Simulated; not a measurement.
Cost and result up the ladder for Cd(OMe)2 (C2H6CdO2) (11 atoms). The state is a singlet with charge 0. Geometry: B3LYP-D4/def2-SVP.

```xyz
11

Cd    0.0031   -0.0018    0.0040
O    -1.5256   -0.3067    1.2181
C    -2.2679   -1.4945    1.2430
H    -2.7715   -1.7316    0.2816
H    -3.0685   -1.3932    2.0011
H    -1.6744   -2.3895    1.5274
O     1.5321    0.3029   -1.2100
C     2.2671    1.4950   -1.2439
H     1.6657    2.3871   -1.5204
H     3.0586    1.3984   -2.0121
H     2.7813    1.7340   -0.2887
```

The program on 4 threads of Arm Neoverse V1 on a shared host. Times are rough, and most runs start from the orbitals of an earlier one. ωB97X-V/def2-TZVP serves as the yardstick here, not as an exact answer. Differences are given only for rows in sets of like size (and for xTB, whose basis is part of the method), since another set adds its own error. Binding counts from free atoms at the same level (Cd singlet, O triplet, C triplet, H doublet; other spins of the atoms weren't run), without zero-point energy or a counterpoise term.

In the def2 sets Cd takes a core potential; there is no spin–orbit coupling. LC-ωPBE has ω = 0.4 bohr⁻¹. B3LYP takes the VWN-RPA correlation. Correlated methods freeze 4 core orbitals; core or outer-core shells of Cd are correlated, in sets that lack core-valence functions.

Correlated methods converge slowly with the basis.

```json
{"level": "PBE-D4/def2-SVP", "functions": "117", "wall time": "1 s"}
{"level": "PBE0-D4/def2-SVP", "functions": "117", "wall time": "1.2 s"}
{"level": "revPBE-D4/def2-TZVP", "functions": "200", "wall time": "1.6 s"}
{"level": "MP2/def2-TZVP", "functions": "200", "wall time": "2 s"}
{"level": "LC-ωPBE/def2-TZVP", "functions": "200", "wall time": "2.1 s"}
{"level": "PBE-D4/def2-TZVPD", "functions": "248", "wall time": "2.3 s"}
{"level": "PBE0-D4/def2-TZVP", "functions": "200", "wall time": "2.3 s"}
{"level": "BHLYP-D4/def2-TZVP", "functions": "200", "wall time": "2.4 s"}
{"level": "r2SCAN-D4/def2-TZVP", "functions": "200", "wall time": "3.1 s"}
{"level": "PBE0-D4/def2-TZVPD", "functions": "248", "wall time": "3.1 s"}
{"level": "B3LYP-D4/def2-TZVP (with forces)", "functions": "200", "wall time": "3.2 s"}
{"level": "r2SCANh-D4/def2-TZVP", "functions": "200", "wall time": "3.7 s"}
{"level": "r2SCAN-D4/def2-TZVPD", "functions": "248", "wall time": "4.3 s"}
{"level": "ωB97X-V/def2-TZVP", "functions": "200", "wall time": "7 s"}
```

Estimate what each level gives for the binding energy per atom (eV).


```
                           level  binding energy per atom (eV)  difference from ωB97X-V/def2-TZVP (eV)
                 PBE-D4/def2-SVP                          3.61                                       –
                PBE0-D4/def2-SVP                          3.51                                       –
             revPBE-D4/def2-TZVP                          3.47                                   -0.03
                   MP2/def2-TZVP                          3.43                                   -0.07
               LC-ωPBE/def2-TZVP                          3.51                                    0.00
               PBE-D4/def2-TZVPD                          3.58                                    0.07
               PBE0-D4/def2-TZVP                          3.48                                   -0.02
              BHLYP-D4/def2-TZVP                          3.33                                   -0.17
             r2SCAN-D4/def2-TZVP                          3.50                                    0.00
              PBE0-D4/def2-TZVPD                          3.48                                   -0.02
B3LYP-D4/def2-TZVP (with forces)                          3.47                                   -0.03
            r2SCANh-D4/def2-TZVP                          3.47                                   -0.03
            r2SCAN-D4/def2-TZVPD                          3.51                                    0.01
               ωB97X-V/def2-TZVP                          3.50                                    0.00
```
